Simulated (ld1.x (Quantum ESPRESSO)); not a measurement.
## lawrencium: excitation energies, all-electron against PAW

```
Element                 : lawrencium (Lr)
Generator               : ld1.x (Quantum ESPRESSO) 7.5
Type                    : PAW
Functional              : PBEsol
Relativity              : scalar-relativistic
Frozen core             : [Xe] 4f14 5d10
Valence charge          : 25
Reference configuration : 5f14 6s2 6p6 6d0.5 7s1.5 7p1
Partial waves           : 6s (bound): rcut 1.60, rcutus 1.70 bohr; 7s (bound): rcut 1.60, rcutus 1.70 bohr; 6p (bound): rcut 2.30, rcutus 2.90 bohr; 7p (bound): rcut 2.30, rcutus 2.90 bohr; 6d (bound): rcut 2.40, rcutus 3.00 bohr; 6d channel at 0.25 Ry: rcut 2.40, rcutus 3.00 bohr; 5f (bound): rcut 0.75, rcutus 0.95 bohr; 5f channel at -0.7 Ry: rcut 0.75, rcutus 0.95 bohr
Local potential         : all-electron potential smoothed inside 1.25 bohr (lloc = -2)
Core correction         : Bessel-smoothed model core inside 0.95 bohr
Augmentation charge     : PSQ, inside the norm-conserving radii
```

Energies are relative to the spin-unpolarised reference configuration 5f14 6s2 6p6 6d0.5 7s1.5 7p1; without spin polarisation the order of configurations can differ from experiment. Not all tests gave a result: 1 of 7 tests not solved or not reliable. Left out of the table: 5f13 6s2 6p6 6d1 7s2 7p0 (solver errors, printed error -5987 eV).

Its overlap operator is not positive definite in a basis up to 400 Ry (lowest eigenvalue p -0.49), so the file is unfit for use: the generalised eigenproblem breaks down once the basis is large enough, and its test numbers describe a broken file.

```tsv
valence configuration	charge	ΔE all-electron (eV)	error AE − PS (meV)
5f14 6s2 6p6 6d0 7s2 7p1	0	-1.819	+2.4
5f14 6s2 6p6 6d0 7s2 7p0	+1	2.034	+32
5f14 6s2 6p6 6d0 7s1 7p0	+2	16.876	-20
5f14 6s2 6p6 6d0 7s0 7p0	+3	38.664	-160
5f14 6s2 6p6 6d0 7s1 7p1	+1	7.729	+18
5f14 6s2 6p5 6d0 7s2 7p1	+1	35.958	-45
```

Levels in the configuration 5f14 6s2 6p6 6d0 7s0 7p0:

| level | all-electron (eV) | pseudo (eV) |
| --- | --- | --- |
| 5f | -37.580 | -38.682 |
| 6s | -97.085 | -98.003 |
| 6p | -55.469 | -56.107 |

The ghost test of this file was not conclusive.

Run time: the run behind this took 5.3 s on one thread (processor not recorded).
